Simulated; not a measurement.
Basis-set extrapolation for C2H4ClNOSi, SMILES `CO[SiH](Cl)C#N` (PBE0-D4/def2-TZVP geometry, frozen core). Multiplicity 1, RHF reference.

|  | def2-TZVPP | def2-QZVPP |
| --- | --- | --- |
| HF | -956.019693 | -956.050898 |
| MP2 correlation | -1.043229 | -1.124642 |
| CCSD(T) correlation | -1.128411 | not run |

Energies in hartree. Use E(X) = E(∞) + A·exp(−7.88·√X) for Hartree–Fock and E(X) = E(∞) + B·X^(−2.97) for correlation, with X = 3 and 4, and add CCSD(T) minus MP2 of the smaller set to the MP2 limit.

Q: What is the CCSD(T) energy at the basis-set limit?

A: HF limit: -956.050898 + (-0.031205) × 0.13774 = -956.05520. MP2 limit: -1.124642 + (-0.081413) × 0.74074 = -1.18495. Higher-order term: -1.128411 − (-1.043229) = -0.08518. Total: -957.32533 hartree, 4.82 eV below CCSD(T)/def2-TZVPP.

Wall times of runs on this molecule (10 atoms): PBE0-D4/def2-TZVPP single point, 3.9 s; CCSD(T)/def2-TZVPP single point, 3.8 min. They ran on 4 threads of Arm Neoverse V1. The hosts were shared with other jobs. The program was a development build.
